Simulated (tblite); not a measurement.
Compound: C₈H₇F.
Numbering: `[CH:1]#[C:2][C:3]1=[CH:4][C:5]([CH3:6])=[CH:7][C@@H:8]1[F:9]` (hydrogens: H10 on C1; H11 on C4; H12, H13, H14 on C6; H15 on C7; H16 on C8)

Method: GFN2-xTB as coded in tblite; computed harmonic values from a numerical Hessian at the method's own geometry, unscaled. This tight-binding method is rough: wavenumbers can miss measured ones by several per cent, in bad cases by 10 to 20.

Harmonic wavenumbers (cm⁻¹): 103.8, 111.6, 123.2, 138.7, 237.0, 280.6, 329.9, 420.7, 466.6, 515.2, 540.8, 570.2, 637.6, 658.7, 680.5, 767.6, 828.5, 867.0, 957.1, 995.3, 1026.5, 1038.9, 1056.7, 1129.5, 1150.8, 1190.8, 1242.0, 1263.9, 1326.7, 1399.7, 1471.3, 1475.3, 1580.6, 1667.2, 2238.1, 2857.6, 3004.4, 3018.0, 3051.0, 3136.5, 3154.8, 3396.9.

A = 2924, B = 1215, C = 889.0 MHz; mass 122.053 u (most abundant isotopes); point group C1, symmetry number 1.

Question: What is the zero-point energy?

Answer: ½Σν̃ = 26054 cm⁻¹ = 311.67 kJ/mol.

Question: Give the ideal-gas entropy at 298.15 K and 1 bar in the rigid-rotor, harmonic-oscillator model (classical rotation).

Answer: Translation 168.78, rotation 121.38, vibration 95.55: S = 385.7 J/(mol K).

Question: And Cp and H(298.15 K) − H(0)?

Answer: Cp = 146.32 J/(mol K), of which vibrations give 113.07 (their classical limit is 42 R = 349.2); H(298.15 K) − H(0) = 26.10 kJ/mol without the zero-point energy, 16.18 from vibrations.

Question: Blend soft modes into free rotors: weight 1/[1 + (100 cm⁻¹/ν̃)⁴] for the oscillator and the rest for a rotor with moment μB/(μ + B), μ = h/(8π²ν), B = 10⁻⁴⁴ kg m². What vibrational entropy results?

Answer: 92.96 J/(mol K) in place of 95.55, which changes −T·S at 298.15 K by +0.77 kJ/mol.

Question: How do the functions run with temperature in this model?

Answer: 
```json
{"T (K)": "150", "S (J/(mol K))": "307.5", "Cp (J/(mol K))": "88.1", "H − H(0) (kJ/mol)": "8.73", "G − H(0) (kJ/mol)": "-37.39", "ln q(vib)": "1.83"}
{"T (K)": "250", "S (J/(mol K))": "361.6", "Cp (J/(mol K))": "127.5", "H − H(0) (kJ/mol)": "19.50", "G − H(0) (kJ/mol)": "-70.91", "ln q(vib)": "3.92"}
{"T (K)": "400", "S (J/(mol K))": "433.9", "Cp (J/(mol K))": "182.6", "H − H(0) (kJ/mol)": "42.90", "G − H(0) (kJ/mol)": "-130.67", "ln q(vib)": "7.22"}
{"T (K)": "600", "S (J/(mol K))": "518.8", "Cp (J/(mol K))": "235.8", "H − H(0) (kJ/mol)": "85.11", "G − H(0) (kJ/mol)": "-226.15", "ln q(vib)": "11.64"}
{"T (K)": "900", "S (J/(mol K))": "624.5", "Cp (J/(mol K))": "284.5", "H − H(0) (kJ/mol)": "163.82", "G − H(0) (kJ/mol)": "-398.21", "ln q(vib)": "17.90"}
```

q(vib) and H(0) count from the zero-point level.

Question: What must be added to the electronic energy to get the Gibbs energy at 298.15 K and 1 bar?

Answer: ZPE + [H(298.15 K) − H(0)] − T·S = 311.67 + 26.10 − 115.00 = 222.77 kJ/mol.

Hindered rotation and anharmonicity are outside this model. The structure is chiral; the term R ln 2 for an equal mix with its mirror image is left out.

Time: 0.52 s wall. Hardware: an Arm Neoverse V1 with one thread, shared host with 32 logical CPUs at a one-minute load of 7.9. The figure is for the frequency step alone.
